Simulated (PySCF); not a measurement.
## Finite-field polarisability of Sb+ (antimony, charge +1)

[Kr] 4d10 5s2 5p2, high-spin 3P determinant. Calculation: PySCF 2.14, in ANO-RCC-VTZP; scalar relativity by spin-free X2C-1e. Frozen: [Kr] 4d10. Energy changes in a uniform field (μhartree):

```tsv
axis	F (au)	HF	MP2	CCSD	CCSD(T)
x	0.0031	-102.805	-100.472	-100.255	-100.153
x	0.0062	-411.226	-401.896	-401.023	-400.617
y	0.003	-101.177	-99.702	-99.425	-99.331
y	0.006	-404.779	-398.877	-397.767	-397.388
```

By symmetry the remaining axis equals y.

(1) Derive α along x at CCSD(T) from the two fields.

(2) And the mean polarisability at each level?

The basis has no added diffuse functions, which lowers α.

## Answers

(1) With ΔE = −αF²/2 − γF⁴/24, α = −(16 ΔE(F) − ΔE(2F))/(6F²) = 20.84 bohr³.

(2) The components xx, yy, zz at CCSD(T) are 20.84, 22.07, 22.07, the third axis being equal by symmetry to one of the two computed. Means: HF 22.12, MP2 21.74, CCSD 21.68, CCSD(T) 21.66 bohr³.
